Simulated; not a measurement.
Two isomers of C2H5NOSi: A = `CO[SiH]1C=N1`, B = `NC1=C[SiH2]O1`.

Gas-phase electronic energies from the program, PBE0-D4/def2-TZVP geometries. CBS: MP2 limit from def2 TZ/QZ plus the TZ coupled-cluster correction, frozen cores. Functionals use def2-TZVPP. B3LYP here is the variant with VWN-RPA as its local correlation; programs differ in this. One conformer a species, not always the lowest.

A:

Z-matrix (Å, degrees):
```
C
O 1 1.412
H 1 1.096 2 112.0
H 1 1.091 2 108.6 3 119.9
H 1 1.093 2 110.0 3 -121.0
Si 2 1.624 1 125.1 3 21.9
N 6 1.767 2 120.7 1 118.7
C 6 1.756 2 122.0 1 169.5
H 6 1.474 2 110.6 1 -26.5
H 8 1.092 6 163.2 2 71.2
```

B:

```xyz
10

N     0.7381   -1.6650    0.4710
C     0.2157   -0.4610    0.1463
C    -0.2782    0.5885    0.8623
Si   -0.4623    1.3608   -0.7597
O     0.2008   -0.1734   -1.1946
H     0.5659   -2.0153    1.3961
H     0.7899   -2.3448   -0.2682
H    -0.3964    0.6835    1.9270
H    -1.7984    1.5593   -1.3786
H     0.4248    2.4674   -1.2016
```

(1) Which isomer does CCSD(T)/CBS put lower? Give the gap. (Estimate.)

(2) Give E(B) − E(A) in kcal/mol with HF/def2-TZVPP, CCSD/def2-TZVPP, PBE-D4, ωB97M-V, B2PLYP, MP2/def2-TZVPP, B3LYP-D4. (Estimate.)

Largest T1 diagnostic: 0.013.

Answers

(1) The program gave: B, by 16.2 kcal/mol.

(2) The program gave: HF/def2-TZVPP -15.9, CCSD/def2-TZVPP -15.7, PBE-D4 -19.9, ωB97M-V -17.7, B2PLYP -16.3, MP2/def2-TZVPP -17.6, B3LYP-D4 -16.9. None reverses the order clearly.

From PBE to PBE0 (25 % exact exchange), in def2-TZVPP and without D4, E(B) − E(A) moves by −1.4 kcal/mol.

Wall times of runs on species here (10 atoms): PBE-D4/def2-TZVPP single point (2 runs), 2.1 to 2.4 s each; B3LYP-D4/def2-TZVPP single point (2 runs), 3.7 to 3.9 s each; PBE0-D4/def2-TZVP relaxation (2 runs), 22 to 34 s each; PBE0-D4/def2-TZVP vibrational analysis, 2.3 min. They ran on 4 threads of Arm Neoverse V1 or virtual AMD Turin. The hosts were shared, so the times are rough. The program was a development build.
